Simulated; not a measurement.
The numbers below are computed, except where a source is named.
Species: Ac LXX. Configuration: [Ar] 3d2. Level of theory: scalar-relativistic Kohn-Sham, LB94 model potential, spin-polarised, spherical densities, finite nucleus; open shells are filled with parallel spins first (spin-orbit coupling, left out, can overturn this in heavy ions); Fermi nuclear charge, rms radius 5.6697 fm (a radial shooting solver on a logarithmic mesh with Libxc functionals).

Normalised radial functions P(r) = r R(r), r in bohr:

```
   r/bohr * 3s up, o 3s down, + 3p up (the largest magnitude, 2.93, reaches the edge; | marks zero, & curves that meet)
0.0008699                             +    &
 0.001071                             +    &
 0.001329                             +     &
  0.00165                             +      &
 0.002048                             |+      &
 0.002541                             |+       &
 0.003154                             |+       &
 0.003883                             | +       &
 0.004819                             | +       &
 0.005981                             |  +      &
 0.007423                             |   +     &
 0.009213                             |     +  &
  0.01143                             |     &+
  0.01408                             |  &     +
  0.01747                            &|           +
  0.02169                       &     |             +
  0.02691                  &          |               +
   0.0334              &              |               +
  0.04146             &               |             +
  0.05104                &            |         +
  0.06335                       &     | +
  0.07862                     +       |     &
  0.09758           +                 |                 &
   0.1211    +                        |                         &
   0.1491   +                         |                          &
   0.1851        +                    |                     &
   0.2297               +             |            &
    0.285                       +     |     &
   0.3538                           + | &
   0.4391                             &
```

3s up: eigenvalue -9784.2 eV, 2 radial nodes at r = 0.0166, 0.0708 bohr, <r> = 0.148 bohr, 90 % of the charge inside 0.216 bohr. 3s down: eigenvalue -9766.6 eV, 2 radial nodes at r = 0.0166, 0.0708 bohr, <r> = 0.148 bohr, 90 % of the charge inside 0.216 bohr. 3p up: eigenvalue -8882.2 eV, 1 radial node at r = 0.0662 bohr, <r> = 0.149 bohr, 90 % of the charge inside 0.221 bohr.

The calculation behind this took 0.14 s of wall time on one thread (processor not recorded).
